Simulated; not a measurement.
Reactions of `C[C](=O)[GeH3]`.

Calculated with an electronic-structure code (gas phase, PBE0-D4/def2-TZVP geometries, no zero-point term in ΔE). CCSD(T)/CBS is the MP2 limit (def2-TZVPP, def2-QZVPP) plus CCSD(T) − MP2 in def2-TZVPP, frozen cores. This one scheme is used for every species. Functionals use def2-TZVPP. For Ge outer-core shells are correlated without core-valence functions, which leaves a few kJ/mol of doubt a bond. Scalar relativity is left out up to krypton. One conformer a species, not always the lowest.

```csv
reaction,CCSD(T)/CBS(def2) (eV)
`C[C](=O)[GeH3]` + H₂ → `O=[CH][GeH3]` + CH₄,-0.32
`C[C](=O)[GeH3]` + `CNC` → `C[N](C)[GeH3]` + `CC=O`,-0.24
`C[C](=O)[GeH3]` → `[GeH3][CH]1CO1`,?
`C[C](=O)[GeH3]` + `[OH][Ge][F]` → `C[C](=O)[GeH2][F]` + `[OH][GeH]`,0.93
`C[C](=O)[GeH3]` + `[OH][GeH2][SiH](O)O` → `CO[SiH](O)[GeH2][OH]` + `O=[CH][GeH3]`,?
`C[C](=O)[GeH3]` + `O[SiH3]` → `CC(=O)O[SiH3]` + GeH₄,-0.52
`C[C](=O)[GeH3]` + `CN[SiH2][SiH3]` → `[SiH3][SiH2][NH][GeH3]` + `CC(C)=O`,-1.08
`C[C](=O)[GeH3]` + `BOC=C` → `BO[C](=C)[GeH3]` + `CC=O`,-0.06
`C[C](=O)[GeH3]` → `[CH3][GeH]1[CH2][O]1`,?
```

**Question.** Fill in the missing values. (An estimate is asked.)

**Answer.** The program gave: `C[C](=O)[GeH3]` → `[GeH3][CH]1CO1`: +1.09 eV; `C[C](=O)[GeH3]` + `[OH][GeH2][SiH](O)O` → `CO[SiH](O)[GeH2][OH]` + `O=[CH][GeH3]`: +0.94 eV; `C[C](=O)[GeH3]` → `[CH3][GeH]1[CH2][O]1`: +0.22 eV.

Largest T1 diagnostic: 0.016, for `[OH][GeH]`.

Wall-clock times of runs on species here (2 to 14 atoms): PBE0-D4/def2-TZVPP single point (22 runs), 0.05 to 6.5 s each on 2 to 4 threads, plus one NVIDIA H100 GPU for one of the runs; PBE0-D4/def2-TZVP vibrational analysis (18 runs), 0.15 s to 3.4 min each on 2 to 4 threads. They ran on various AMD EPYC, Arm Neoverse and Intel Xeon processors (where recorded). Some hosts and some GPUs were shared, so the times are rough. The program was a development build.
